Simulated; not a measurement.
Reactions of `CC[SiH](F)[SiH3]`.

Program: an electronic-structure code. Geometries: PBE0-D4/def2-TZVP. ΔE: electronic, gas phase. CCSD(T)/CBS adds triple-zeta CCSD(T) − MP2 to the extrapolated MP2 energy (def2 sets, frozen cores). This one scheme is used for every species, atoms too. Functionals use def2-TZVPP. No spin–orbit coupling; open shells (•) take unrestricted orbitals. Spin–orbit coupling would lower the free atoms: a little for C, F, Si. Elements past krypton have def2 core potentials. Bonds to Br, In are less sure, by a few kJ/mol each and by 10 to 20 or more in all where they break to atoms, as the def2 sets lack core-valence functions. Scalar relativity is left out up to krypton. One conformer a species, not always the lowest.

| reaction | CCSD(T)/CBS(def2) (kcal/mol) |
| --- | --- |
| `CC[SiH](F)[SiH3]` + SiH₄ → `F[SiH]([SiH3])[SiH3]` + ethane | 0.4 |
| `CC[SiH](F)[SiH3]` + `OC=S` → `F[SiH]([SiH3])OC=S` + ethane | -23.1 |
| `CC[SiH](F)[SiH3]` + `[AlH3]` → `CC[SiH](F)[AlH2]` + SiH₄ | ? |
| `CC[SiH](F)[SiH3]` → `F[SiH2][SiH3]` + ethylene | 34.9 |
| `CC[SiH](F)[SiH3]` + NH₃ → `CC[SiH](N)[SiH3]` + H–F | ? |
| `CC[SiH](F)[SiH3]` + `[Cl][InH][Cl]` → `C[CH2][In]([Cl])[Cl]` + `F[SiH2][SiH3]` | 2.4 |
| `CC[SiH](F)[SiH3]` + HCl → `CC[SiH]([SiH3])Cl` + H–F | 6.0 |
| `CC[SiH](F)[SiH3]` + HBr → `CC[SiH](F)Br` + SiH₄ | -27.7 |
| `CC[SiH](F)[SiH3]` → 2 C• + F• + 9 H• + 2 Si• | ? |
| `CC[SiH](F)[SiH3]` → `CC[SiH3]` + `F[SiH]` | 48.9 |

Problem. Fill in the missing values. (An estimate is asked.)

Solution. The program gave: `CC[SiH](F)[SiH3]` + `[AlH3]` → `CC[SiH](F)[AlH2]` + SiH₄: +0.7 kcal/mol; `CC[SiH](F)[SiH3]` + NH₃ → `CC[SiH](N)[SiH3]` + H–F: +20.4 kcal/mol; `CC[SiH](F)[SiH3]` → 2 C• + F• + 9 H• + 2 Si•: +1190.2 kcal/mol.

Largest T1 diagnostic: 0.018, for `OC=S`.

Wall times of runs on species here (2 to 16 atoms): PBE0-D4/def2-TZVPP single point (21 runs), 0.15 to 12 s each on 2 to 4 threads, plus one NVIDIA H100 GPU for 2 of the runs; PBE0-D4/def2-TZVP vibrational analysis (18 runs), 1.2 s to 4.4 min each on 2 to 4 threads, plus one NVIDIA H100 GPU for 2 of the runs. They ran on various AMD EPYC, Arm Neoverse and Intel Xeon processors (where recorded). Some hosts and some GPUs were shared with other jobs. The program was a development build.
